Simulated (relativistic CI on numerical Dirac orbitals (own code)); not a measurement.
Calculated levels, Cn VIII

Calculated at this level of theory: Dirac-Coulomb-Breit CI, separate exchange-only KLI orbitals for each configuration, QED by a radiative potential, unscaled Slater integrals (own radial code, finite nucleus).

Configuration list (outside the closed core [Xe] 4f14 5d10 6s2): 5f14.6p6.6d5, 5f14.6p6.6d4.7s, 5f14.6p6.6d4.6f, 5f14.6p6.6d3.7s.7p, 5f14.6p6.6d4.7p, 5f14.6p5.6d6, 5f14.6p6.6d3.6f.7s, 5f14.6p6.6d4.6g, 5f14.6p6.6d4.7d, 5f14.6p6.6d4.8s, 5f14.6p6.6d4.8p, 5f14.6p6.6d4.5g, 5f14.6p6.6d4.7f, 5f14.6p6.6d3.5g.7p, 5f13.6p6.6d6, 5f14.6p6.6d4.9p, 5f14.6p5.6d5.7s, 5f14.6p6.6d3.7s2, 5f14.6p6.6d2.6f.7s2, 5f14.6p6.6d2.7s2.7p, 5f14.6p6.6d2.6g.7s2, 5f14.6p6.6d2.7s2.7d, 5f14.6p6.6d3.7p2, 5f14.6p6.6d2.7s.7p2, 5f14.6p6.6d2.6f.7p2, 5f14.6p6.6d2.7p3, 5f14.6p6.6d2.6g.7p2, 5f14.6p6.6d2.7p2.7d. Double excitations out of closed p, d and f shells are left out; levels of such configurations are missing from the list, as are those of other unlisted configurations, and high levels can miss mixing partners.

The lowest level is 5f14.6p6.6d5 4P_5/2, with 31 % of that term; Hund's rules for 5f14.6p6.6d5 give 6S with J = 5/2, of which the calculation keeps J, while another term leads.

```csv
No.,Configuration,Term,J,E (eV),%,Next component (%),Landé g
1,5f14.6p6.6d5,4P,5/2,0.0000,31,30 6S,1.526
2,5f14.6p6.6d5,6S,5/2,2.6665,35,25 2F,1.262
3,5f14.6p6.6d5,4G,7/2,4.2393,39,22 4D,1.159
4,5f14.6p6.6d5,4D,3/2,4.2725,43,33 4P,1.260
5,5f14.6p6.6d5,4G,11/2,4.6675,45,36 2H,1.143
6,5f14.6p6.6d5,4P,1/2,4.9980,47,20 4D,1.870
7,5f14.6p6.6d5,4G,9/2,5.0295,44,20 2G,1.154
8,5f14.6p6.6d5,4D,5/2,5.0585,39,17 2D,1.165
9,5f14.6p6.6d5,2F,7/2,5.9958,33,26 2G,1.103
10,5f14.6p6.6d5,2D,5/2,6.7867,34,21 4G,1.243
11,5f14.6p6.6d5,2D,3/2,7.0859,54,20 4F,0.820
12,5f14.6p6.6d5,4D,7/2,7.6469,48,32 4G,1.215
13,5f14.6p6.6d5,4D,1/2,7.8819,64,11 5f14.6p6.6d4.7s 4P,0.897
14,5f14.6p6.6d5,2I,11/2,8.0230,55,41 4G,1.073
15,5f14.6p6.6d5,4G,9/2,8.1170,47,39 2G,1.151
16,5f14.6p6.6d5,4P,3/2,8.4460,46,36 4F,1.159
17,6d4(5D).7s,6D,1/2,8.5746,32,27 4P,2.406
18,5f14.6p6.6d5,2F,5/2,8.6447,43,20 4D,0.986
19,5f14.6p6.6d5,2I,13/2,8.8226,100,,1.076
20,5f14.6p6.6d5,2G,7/2,9.5680,50,38 2F,1.015
21,5f14.6p6.6d5,2H,9/2,9.6876,51,46 4F,1.113
22,5f14.6p6.6d5,4F,5/2,9.7883,62,19 2D,1.044
23,5f14.6p6.6d5,2D,3/2,10.3641,79,7 4F,0.871
24,5f14.6p6.6d5,2S,1/2,10.4647,40,27 4P,1.848
25,5f14.6p6.6d5,2G,7/2,10.5761,40,34 2F,1.050
26,6d4(5D).7s,6D,3/2,10.6492,66,20 4P,1.740
27,5f14.6p6.6d5,4P,5/2,11.5242,27,18 2F,1.319
28,5f14.6p6.6d5,2G,9/2,11.6680,63,15 2H,1.113
29,6d4(5D).7s,6D,5/2,12.0564,58,7 5f14.6p6.6d5 4P,1.487
30,6d4(5D).7s,6D,7/2,12.5463,33,17 4F,1.316
```

Energies count from the lowest computed level. Percentages are summed over parent terms; the parents shown are those of the largest component, closed shells are left out there.

The mean weight of the leading LS term, summed over parents, in these 30 levels is 48 %, and that of the leading jj configuration (from the same eigenvectors) 78 %, so jj coupling describes them better and the LS labels are nominal.

At this charge configurations can still be misplaced by up to about 7 % of their energy. Terms inside the open d or f shell come out 10 to 20 % too wide with unscaled integrals. Levels and lines within the n = 5 or 6 shells can be off by up to 10 % or somewhat more, and those that change n by about 2 %, since core polarisation is missing.

LS names give the leading component of a level, which can be under half, so a name can repeat, a term be missing and a line seem to break the LS rules.

Cost: the calculation behind this took 13 s of wall time on one thread of Arm Neoverse V1. The host was shared with other jobs.
